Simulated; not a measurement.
Reactions of FGaH₂Zn (`[F][GaH][ZnH]`).

Computed with an electronic-structure code on PBE0-D4/def2-TZVP structures; ΔE is electronic, products minus reactants. CCSD(T)/CBS adds triple-zeta CCSD(T) − MP2 to the extrapolated MP2 energy (def2 sets, frozen cores). This one scheme is used for every species. DFT in def2-TZVPP. def2 core potentials past Kr. For Ga, I, Se outer-core shells are correlated without core-valence functions, which leaves a few kJ/mol of doubt a bond. Scalar relativity is left out up to krypton. One conformer a species, not always the lowest. Close contacts that the SMILES don't draw, and that count in the energies: Zn···S 2.57 Å in `N[C](=S)[ZnH]`.

```csv
reaction,MP2/CBS(def2) (eV),r2SCAN-D4 (eV),PBE-D4 (eV),PBE0-D4 (eV)
`[F][GaH][ZnH]` + `CNP` → `P[NH][ZnH]` + `[CH3][GaH][F]`,-0.85,-0.69,-0.54,-0.54
`[F][GaH][ZnH]` + `O[SiH2][SiH2]O[SiH3]` → `[F][GaH][O][SiH3]` + `O[SiH2][SiH2][ZnH]`,0.31,0.28,0.29,0.31
`[F][GaH][ZnH]` + H₂Se → `[F][GaH][SeH]` + `[ZnH2]`,-0.68,-0.66,-0.56,-0.60
`[F][GaH][ZnH]` + `CN[SiH2]O` → `O[SiH2][NH][ZnH]` + `[CH3][GaH][F]`,-1.00,-0.85,-0.64,-0.68
`[F][GaH][ZnH]` + `BS` → `B[S][ZnH]` + `[F][GaH2]`,-0.58,-0.51,-0.39,-0.44
`[F][GaH][ZnH]` + H₂S → `[F][GaH][SH]` + `[ZnH2]`,-0.53,-0.55,-0.44,-0.47
`[F][GaH][ZnH]` + SiH₄ → `[ZnH2]` + `[F][GaH][SiH3]`,0.36,0.27,0.26,0.28
`[F][GaH][ZnH]` + H₂O → `[OH][GaH][F]` + `[ZnH2]`,-0.14,-0.17,-0.03,-0.02
`[F][GaH][ZnH]` + `NC(=S)CF` → `F[CH2][GaH][F]` + `N[C](=S)[ZnH]`,0.50,0.55,0.59,0.63
`[F][GaH][ZnH]` + `CI` → `[F][GaH][I]` + `[CH3][ZnH]`,-1.32,-1.27,-1.14,-1.19
```

Question: Give the CCSD(T)/CBS values in the same order. (Best estimate.)

Answer: The calculation gave: -0.71, 0.34, -0.60, -0.87, -0.49, -0.46, 0.35, -0.08, 0.53, -1.19 eV.

Largest T1 diagnostic: 0.019, for `N[C](=S)[ZnH]`.

Wall-clock times of runs on species here (3 to 13 atoms): PBE-D4/def2-TZVPP single point (27 runs), 0.2 to 3.8 s each on 2 to 4 threads; PBE0-D4/def2-TZVP vibrational analysis (26 runs), 0.8 s to 4 min each on 2 to 4 threads, plus one NVIDIA H100 GPU for one of the runs. They ran on various AMD EPYC, Arm Neoverse and Intel Xeon processors (where recorded). Some hosts and some GPUs were shared, and the program was a development build.
